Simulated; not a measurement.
Lr, 103 electrons, occupied as [Rn] 5f14 7s2 7p1 (the NIST ground configuration). Calculated with a radial shooting solver on a logarithmic mesh with Libxc functionals: Dirac Kohn-Sham, PBEsol, spin-unpolarised, spherical densities, point nucleus; open shells fill j = l - 1/2 first.

Normalised radial functions P(r) = r R(r) (large component), r in bohr:

```
   r/bohr * 6p3/2, o 5f5/2 (the largest magnitude, 1.03, reaches the edge; | marks zero, & curves that meet)
 0.002216                             &
 0.003638                             &
 0.006023                             o*
  0.00997                             o *
   0.0165                             o   *
  0.02732                             o    *
  0.04522                             |o*
  0.07485                         *   |   o
   0.1229                         *   |          o
   0.2035                             |      *       o
   0.3368                             * o
   0.5575      o          *           |
   0.9229  o                          |            *
    1.528               o             |                       *
    2.529                         o   |         *
    4.153                            o|*
    6.874                             &
    11.38                             &
    18.84                             &
```

6p3/2: eigenvalue -27.683 eV, 4 radial nodes at r = 0.0541, 0.151, 0.340, 0.750 bohr, <r> = 1.59 bohr, 90 % of the charge inside 2.31 bohr. 5f5/2: eigenvalue -14.789 eV, 1 radial node at r = 0.347 bohr, <r> = 0.977 bohr, 90 % of the charge inside 1.55 bohr.

The calculation behind this needed 0.28 s on one thread (processor not recorded).
